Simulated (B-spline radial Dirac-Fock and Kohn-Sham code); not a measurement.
# Magnetic form factor of the 5f shell of No¹⁰⁺

System: the No¹⁰⁺ ion in the configuration 1s2 2s2 2p6 3s2 3p6 3d10 4s2 4p6 4d10 4f14 5s2 5p6 5d10 5f6 6s2 6p6.

Input file task.json (cfg lists n, l and occupation; rrms is the nuclear radius in fm):

```json
{"items": [{
  "Z": 102,
  "q": 10,
  "cfg": [[1, 0, 2], [2, 0, 2], [2, 1, 6], [3, 0, 2], [3, 1, 6], [3, 2, 10], [4, 0, 2], [4, 1, 6], [4, 2, 10], [4, 3, 14], [5, 0, 2], [5, 1, 6], [5, 2, 10], [5, 3, 6], [6, 0, 2], [6, 1, 6]],
  "A": 259,
  "rrms": 5.8989,
  "do": ["scatter"],
  "s": [0.0, 0.05, 0.1, 0.15, 0.2, 0.25, 0.3, 0.35, 0.4, 0.45, 0.5, 0.6, 0.7, 0.8, 0.9, 1.0, 1.1, 1.2, 1.4, 1.6, 1.8, 2.0, 2.5, 3.0, 3.5, 4.0, 5.0, 6.0],
  "pz": [0, 0.1, 0.2, 0.3, 0.4, 0.5, 0.6, 0.8, 1.0, 1.2, 1.4, 1.6, 1.8, 2.0, 2.5, 3.0, 4.0, 5.0, 7.0, 10.0, 15.0, 20.0, 30.0, 40.0, 60.0, 100.0],
  "hv_scatter": [1000, 8047.8, 10000, 30000, 100000, 200000, 500000, 1000000]
}]}
```

Run with: `python xray_run.py task.json out`

These are calculated numbers from a radial finite-basis atomic code; the model is Dirac-Fock densities. ⟨j_K⟩ is the integral of the 5f radial density with the spherical Bessel function j_K(4πsr), s = sin θ/λ.

| s (Å⁻¹) | ⟨j0⟩ | ⟨j2⟩ | ⟨j4⟩ | ⟨j6⟩ |
| --- | --- | --- | --- | --- |
| 0 | 1.0000 | 0.0000 | 0.0000 | 0.0000 |
| 0.05 | 0.9849 | 0.0060 | 0.0000 | 0.0000 |
| 0.1 | 0.9409 | 0.0233 | 0.0002 | 0.0000 |
| 0.15 | 0.8718 | 0.0499 | 0.0010 | 0.0000 |
| 0.2 | 0.7829 | 0.0826 | 0.0031 | 0.0001 |
| 0.25 | 0.6810 | 0.1179 | 0.0069 | 0.0003 |
| 0.3 | 0.5729 | 0.1522 | 0.0129 | 0.0007 |
| 0.35 | 0.4652 | 0.1825 | 0.0213 | 0.0015 |
| 0.4 | 0.3632 | 0.2065 | 0.0318 | 0.0030 |
| 0.45 | 0.2709 | 0.2227 | 0.0441 | 0.0052 |
| 0.5 | 0.1911 | 0.2307 | 0.0574 | 0.0083 |
| 0.6 | 0.0725 | 0.2237 | 0.0839 | 0.0173 |
| 0.7 | 0.0052 | 0.1937 | 0.1055 | 0.0295 |
| 0.8 | -0.0227 | 0.1519 | 0.1185 | 0.0430 |
| 0.9 | -0.0251 | 0.1083 | 0.1216 | 0.0560 |
| 1 | -0.0143 | 0.0695 | 0.1162 | 0.0666 |
| 1.1 | 0.0011 | 0.0387 | 0.1043 | 0.0737 |
| 1.2 | 0.0158 | 0.0169 | 0.0887 | 0.0769 |
| 1.4 | 0.0343 | -0.0038 | 0.0552 | 0.0730 |
| 1.6 | 0.0375 | -0.0048 | 0.0275 | 0.0598 |

Radial moments of the shell: ⟨r²⟩ = 0.8247, ⟨r⁴⟩ = 1.080, ⟨r⁶⟩ = 2.090 in powers of bohr.
